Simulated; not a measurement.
The aluminium ion Al8+, 5 electrons, occupied as 1s1 2s2 2p(1/2: 2, 3/2: 0) (not the ground configuration).

All-electron calculation, Dirac Kohn-Sham, PBE, spin-unpolarised, spherical densities, finite nucleus; Fermi nuclear charge, rms radius 3.061 fm. Program: a radial shooting solver on a logarithmic mesh with Libxc functionals.

Energy parts (hartree):
part                      energy
total                 -147.06900
kinetic                147.62140
electron-nucleus      -315.62885
Hartree                 29.37408
exchange-correlation    -8.43563

Orbitals (lengths in bohr, moments of r in powers of bohr; r(90%) holds 90 % of the orbital's charge):
| orbital | occ. | eigenvalue (hartree) | r(90%) | <r^4> |
|---|---|---|---|---|
| 1s1/2 | 1 | -70.68346 | 0.208 | 0.0008572 |
| 2s1/2 | 2 | -12.81228 | 0.797 | 0.1688 |
| 2p1/2 | 2 | -11.87654 | 0.732 | 0.1200 |
| 2p3/2 | 0 | -11.84520 | 0.734 | 0.1212 |

The highest occupied level is 2p1/2 at -323.18 eV. The density falls to 0.001 e/bohr^3 at r = 1.44 bohr.

Time and hardware: the calculation behind this needed 0.05 s (wall time) on one thread (processor not recorded).
